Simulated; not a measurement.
The numbers below are computed, except where a source is named.
Question: All-electron atom: Es2+ in [Xe] 4f14 5d10 5f11 6s1 6p6 7s1 (not the ground configuration). Level of theory: scalar-relativistic Kohn-Sham, XLYP, spin-polarised, spherical densities, point nucleus; open shells are filled with parallel spins first (spin-orbit coupling, left out, can overturn this in heavy ions) (a radial shooting solver on a logarithmic mesh with Libxc functionals). Some entries of the table are withheld. Estimate them.

| orbital | occ. | eigenvalue (hartree) | <1/r> (bohr^-1) | <r> (bohr) |
|---|---|---|---|---|
| 1s up | 1 | -5123.430 | 142.0 | 0.01216 |
| 1s down | 1 | -5123.426 | 142.0 | 0.01216 |
| 2s up | 1 | -986.4858 | 33.46 | 0.05104 |
| 2s down | 1 | -986.4831 | 33.46 | 0.05104 |
| 2p up | 3 | -794.6830 | 26.56 | 0.04872 |
| 2p down | 3 | -794.6804 | 26.56 | 0.04872 |
| 3s up | 1 | -255.2812 | 12.22 | 0.1320 |
| 3s down | 1 | -255.2639 | 12.22 | 0.1320 |
| 3p up | 3 | -203.0057 | 10.31 | 0.1382 |
| 3p down | 3 | -202.9875 | 10.31 | 0.1382 |
| 3d up | 5 | -163.1271 | 9.474 | 0.1262 |
| 3d down | 5 | -163.1122 | 9.474 | 0.1262 |
| 4s up | 1 | -68.25012 | 5.348 | 0.2837 |
| 4s down | 1 | -68.23712 | 5.348 | 0.2837 |
| 4p up | 3 | -51.25350 | 4.593 | 0.3093 |
| 4p down | 3 | -51.24192 | 4.593 | 0.3093 |
| 4d up | 5 | -36.06754 | 4.144 | 0.3197 |
| 4d down | 5 | -36.05461 | 4.144 | 0.3197 |
| 4f up | 7 | -20.61115 | 3.805 | 0.3101 |
| 4f down | 7 | -20.59282 | 3.805 | 0.3100 |
| 5s up | 1 | -16.19022 | 2.467 | 0.5774 |
| 5s down | 1 | -16.13851 | 2.470 | 0.5768 |
| 5p up | 3 | -10.77165 | 2.093 | 0.6554 |
| 5p down | 3 | -10.70631 | 2.097 | 0.6544 |
| 5d up | 5 | -5.60933 | 1.756 | 0.7584 |
| 5d down | 5 | -5.53026 | 1.760 | 0.7568 |
| 6s up | 1 | -2.90288 | 1.053 | 1.262 |
| 6s down | 0 | -2.81408 | 1.047 | 1.268 |
| 6p up | 3 | -1.62270 | 0.8171 | 1.582 |
| 6p down | 3 | -1.55517 | 0.8068 | 1.599 |
| 5f up | 7 | (1) | 1.203 | 1.105 |
| 5f down | 4 | (2) | 1.196 | 1.117 |
| 7s up | 1 | -0.65725 | 0.4024 | 3.116 |
| 7s down | 0 | -0.63322 | 0.3961 | 3.159 |
| 6d up | 0 | -0.59378 | (3) | 2.472 |
| 6d down | 0 | -0.55899 | (4) | 2.537 |
| 7p up | 0 | -0.42937 | 0.3080 | 4.052 |
| 7p down | 0 | -0.41107 | 0.3065 | 4.068 |

Answer: 
(1) 5f up eigenvalue (hartree): -0.93043
(2) 5f down eigenvalue (hartree): -0.84445
(3) 6d up <1/r> (bohr^-1): 0.5108
(4) 6d down <1/r> (bohr^-1): 0.4962

Timing: the run behind this took 0.36 s of wall time on one thread (processor not recorded).
